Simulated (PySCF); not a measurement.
Method: PySCF with PBE-D3(BJ)/def2-TZVP // PBE0-D3(BJ)/def2-TZVP. All species are isolated molecules in the gas phase. One relaxed conformer stands for a flexible species; it need not be the lowest. 

Reference species (SMILES): `C[C@@H]1C[C@@H]1C` (neutral, multiplicity 1).

| Quantity | Value |
|---|---|
| HOMO–LUMO gap | 6.91 eV |
| HOMO | -6.33 eV |

Changed species: `CCC1CC1` (C–C–C–C torsion 154°).

Task: Predict the effect on the HOMO–LUMO gap and HOMO.

Result: the HOMO–LUMO gap rises by 0.36 eV, to 7.27 eV; the HOMO falls by 0.27 eV, to -6.60 eV.
